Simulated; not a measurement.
No96+, configuration [He] 2s2 2p2. Method: scalar-relativistic Kohn-Sham, r2SCAN, spin-polarised, spherical densities, finite nucleus; open shells are filled with parallel spins first (spin-orbit coupling, left out, can overturn this in heavy ions); meta-GGA in the generalised Kohn-Sham scheme; Fermi nuclear charge, rms radius 5.9 fm (estimated from 0.836 A^(1/3) + 0.57 fm); computed with a radial shooting solver on a logarithmic mesh with Libxc functionals.

Normalised radial functions P(r) = r R(r), r in bohr:

```
   r/bohr * 3s up (the largest magnitude, 3.32, reaches the edge; | marks zero)
 0.001029                             |      *
 0.001406                             |       *
 0.001936                             |         *
 0.002645                             |          *
 0.003642                             |          *
 0.004976                             |          *
 0.006853                             |        *
 0.009362                             |     *
  0.01279                             *
  0.01761                     *       |
  0.02406               *             |
  0.03314            *                |
  0.04527                   *         |
  0.06234                             |     *
  0.08517                             |                     *
   0.1164                             |                          *
   0.1602                             |                *
   0.2189                             |     *
   0.3015                             |*
```

3s up (empty): eigenvalue -17029.7 eV, 2 radial nodes at r = 0.0127, 0.0557 bohr, <r> = 0.114 bohr, 90 % of the charge inside 0.167 bohr.

Timing: the calculation behind this needed 0.1 s on one thread (processor not recorded).
